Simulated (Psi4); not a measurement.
Cl$_{2}$ (SMILES ClCl), singlet, at a GFN2-xTB geometry.

The Psi4 input:
```
memory 2 GB

molecule {
0 1
Cl   -0.00000000   -0.00000000   -1.00842595
Cl    0.00000000    0.00000000    1.00842595
}

set {
  basis cc-pvtz
  scf_type pk
  puream true
  d_convergence 1e-8
  dft_radial_points 99
  dft_spherical_points 590
}

energy('pbe0')
print_variables()
```

Question: Estimate the nuclear repulsion energy that PBE0/cc-pVTZ run with Psi4 1.11 returns for this input.

Answer: 75.8272 Eh

Question: Estimate the dipole moment that PBE0/cc-pVTZ returns for this input.

Answer: 0.00 D

Question: Predict the number of basis functions from PBE0/cc-pVTZ.

Answer: 68

Question: What is the computed total energy (PBE0/cc-pVTZ)?

Answer: -920.102544 Ha
